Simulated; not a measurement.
A set of 12 reactions (group exchange), with CCSD(T)/CBS values in kJ/mol:

```
                                                                     reaction      ΔE
                            `C/C=N/C[SiH3]` + `OCO` → `OC(O)C[SiH3]` + `CC=N`   -38.4
`CN/C=C/C(=O)C(C)C` + `CC(=O)c1ccccc1` → `CC(C)C(=O)CC(=O)c1ccccc1` + `C=CNC`    27.5
         `C#[C][Zr]([F])([F])[Cl]` + `C#C` → `C#[C][Zr]([F])([F])[C]#C` + HCl   134.3
                  `CN[SiH](F)S` + `CCC(C)(C)C` → `CN[SiH](C)F` + `CCC(C)(C)S`    57.7
              `O[SiH2]B([SiH3])[SiH3]` + CH₄ → `CB([SiH3])[SiH3]` + `O[SiH3]`     0.1
                `O[SiH2][AlH][SnH3]` + SiH₄ → `[SiH3][AlH][SnH3]` + `O[SiH3]`   -11.9
                            `B[Se][GeH3]` + `CNCCN` → `BNCCN` + `C[Se][GeH3]`   -89.5
                      `CN/C=C/C(=O)C(C)C` + `C=O` → `CN/C=C/C=O` + `CC(C)C=O`   -18.1
  `CC(C)(C)[CH2][In]([Cl])[Cl]` + `CSS` → `C[S][In]([Cl])[Cl]` + `CC(C)(C)CS`   -61.7
         `[CH3][Ta](=[O])([F])[Cl]` + CH₄ → `[CH3][Ta]([CH3])(=[O])[F]` + HCl   181.6
                    `N[CH2][Zn][AsH2]` + SiH₄ → `N[CH2][Zn][SiH3]` + `[AsH3]`    61.4
      `C[O][In]([OH])[F]` + `FC(F)(F)Br` → `C[O][In]([OH])[Br]` + `FC(F)(F)F`  -129.7
```

Gas-phase electronic energies from the program, PBE0-D4/def2-TZVP geometries. CCSD(T)/CBS is the MP2 limit (def2-TZVPP, def2-QZVPP) plus CCSD(T) − MP2 in def2-TZVPP, frozen cores. This one scheme is used for every species. Double bonds are as drawn, so ΔE can hold a change between cis and trans. Functionals use def2-TZVPP. B3LYP here is the variant with VWN-RPA as its local correlation; programs differ in this. def2 core potentials past Kr. For As, Br, Ge, In, Se, Sn, Ta, Zr outer-core shells are correlated without core-valence functions, which leaves a few kJ/mol of doubt a bond. Scalar relativity is left out up to krypton. One conformer a species, not always the lowest.

Task: Give the mean, mean absolute and largest difference (level minus CCSD(T)/CBS, kJ/mol) for: PBE-D4, B3LYP-D4, ωB97X-V, ωB97M-V, PBE, r2SCAN, B3LYP, CCSD/def2-TZVPP, CCSD(T)/def2-TZVPP, HF/def2-QZVPP, MP2/def2-QZVPP, HF/CBS(def2), MP2/CBS(def2), CCSD/CBS(def2). (Best estimate.)

Result: Computed: 
| level | mean | mean absolute | largest |
| --- | --- | --- | --- |
| PBE-D4 | 1.5 | 7.1 | -18.5 |
| B3LYP-D4 | 0.9 | 4.5 | 8.5 |
| ωB97X-V | -0.7 | 2.2 | -6.8 |
| ωB97M-V | -1.6 | 2.3 | -5.4 |
| PBE | 1.0 | 7.4 | -19.0 |
| r2SCAN | 0.6 | 4.8 | 13.6 |
| B3LYP | 0.1 | 6.2 | -15.4 |
| CCSD/def2-TZVPP | -2.6 | 3.1 | -11.7 |
| CCSD(T)/def2-TZVPP | -1.8 | 2.3 | -6.6 |
| HF/def2-QZVPP | -3.5 | 11.7 | -39.1 |
| MP2/def2-QZVPP | 1.1 | 2.6 | 8.3 |
| HF/CBS(def2) | -3.5 | 11.7 | -38.7 |
| MP2/CBS(def2) | 1.7 | 3.1 | 8.8 |
| CCSD/CBS(def2) | -0.8 | 1.6 | -5.3 |

The largest T1 diagnostic in the set is 0.020, for `[CH3][Ta]([CH3])(=[O])[F]` (customary mark 0.02).

CCSD(T)/CBS is a level of theory with its own doubt, and the functionals carry their triple-zeta basis error, so these figures describe this set and don't rank the functionals.

Wall times of runs on species here (2 to 28 atoms): PBE-D4/def2-TZVPP single point (43 runs), 0.25 to 11 s each on 2 to 11 threads, plus one NVIDIA H100 GPU for 8 of the runs; B3LYP-D4/def2-TZVPP single point (43 runs), 0.25 to 12 s each on 2 to 11 threads, plus one NVIDIA H100 GPU for 8 of the runs; B97M-V/def2-TZVPP single point (40 runs), 0.7 to 17 s each on 2 to 11 threads, plus one NVIDIA H100 GPU for 8 of the runs; wB97M-V/def2-TZVPP single point (43 runs), 0.8 to 20 s each on 2 to 11 threads, plus one NVIDIA H100 GPU for 8 of the runs; PBE0-D4/def2-TZVP relaxation (43 runs), 0.65 s to 2.4 min each on 2 to 11 threads, plus one NVIDIA H100 GPU for 9 of the runs; PBE0-D4/def2-TZVP vibrational analysis (33 runs), 1.5 s to 4.7 min each on 2 to 4 threads, plus one NVIDIA H100 GPU for one of the runs. They ran on various AMD EPYC, Arm Neoverse and Intel Xeon processors (where recorded). Some hosts and some GPUs were shared with other jobs. The program was a development build.
